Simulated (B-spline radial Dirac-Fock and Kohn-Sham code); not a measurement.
## Radiative decay of the L3 hole in Db⁴⁺

System: Db⁴⁺, [Rn] 5f14 6d1 (predicted ground configuration).

Method: one-electron (LDA, Dirac) transition rates at Dirac-Fock energies. Computed with a radial B-spline solver.

```csv
line,multipole,energy (eV),width (meV),share (%)
Lℓ,E1,14934.8,361,5.46
L3-M2,E2,15403.5,4.88,0.0737
L3-M3,E2,17197.1,4.60,0.0695
Lα2,E1,17910.5,490,7.41
Lα1,E1,18237.4,4290,64.9
Lβ6,E1,21035.4,93.9,1.42
L3-N3,E2,21757.8,1.32,0.0199
Lβ15,E1,22101.1,103,1.56
Lβ2,E1,22187.3,967,14.6
L3-N6,E2,22640.3,2.15,0.0325
L3-N7,E2,22664.3,11.6,0.176
Lβ7,E1,22817.8,26.6,0.403
L3-O4,E1,23186.6,23.2,0.351
Lβ5,E1,23206.3,217,3.29
L3-P1,E1,23304.2,5.75,0.0869
L3-O7,E2,23370.7,2.01,0.0304
L3-P5,E1,23397.1,2.45,0.0370
```

The listed lines hold 100.0 % of the radiative rate. The radiative width is 6.62 eV in the length form and 6.72 eV in the velocity form; the two differ because the transition energies are not eigenvalue differences of the potential that gave the orbitals.
